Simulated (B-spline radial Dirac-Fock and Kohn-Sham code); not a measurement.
Scattering functions of Pb³³⁺

System: lead as Pb³³⁺, [Kr] 4d10 4f3.

These are calculated numbers from an atomic code on a B-spline grid; the model is Dirac-Fock orbitals of the configuration average with a finite nucleus. f₀ is the Fourier transform of the spherical electron density, S the Waller-Hartree incoherent function, and s = sin θ/λ. The electron scattering factor follows from the Mott-Bethe formula f_e = 0.023934 Å⁻¹·(Z − f₀)/s².

```
s (Å⁻¹)      f₀       S  f_e (Å)
      0  49.000   0.000        –
    0.1  48.698   0.234   79.704
   0.12  48.567   0.335   55.569
   0.14  48.412   0.455   41.015
   0.16  48.234   0.591   31.569
   0.19  47.925   0.828   22.591
   0.23  47.437   1.198   15.638
   0.27  46.867   1.628   11.535
   0.32  46.045   2.240    8.404
   0.37  45.112   2.925    6.449
   0.44  43.645   3.983    4.742
   0.52  41.779   5.296    3.560
   0.62  39.247   7.028    2.662
   0.73  36.329   8.967    2.051
   0.86  32.879  11.216    1.590
   1.02  28.885  13.837    1.222
   1.21  24.787  16.704    0.935
   1.43  21.087  19.719    0.713
   1.69  18.023  22.908    0.536
      2  15.630  26.186    0.397
   2.36  13.650  29.290    0.294
    2.8  11.549  32.228    0.215
   3.31   9.320  34.830    0.159
```

f₀ starts at the number of electrons, 49, and has fallen to half at s ≈ 1.23 Å⁻¹. The sum of ⟨r²⟩ over the electrons is 4.111 bohr². For an ion f_e diverges as s goes to zero, because of the net charge.
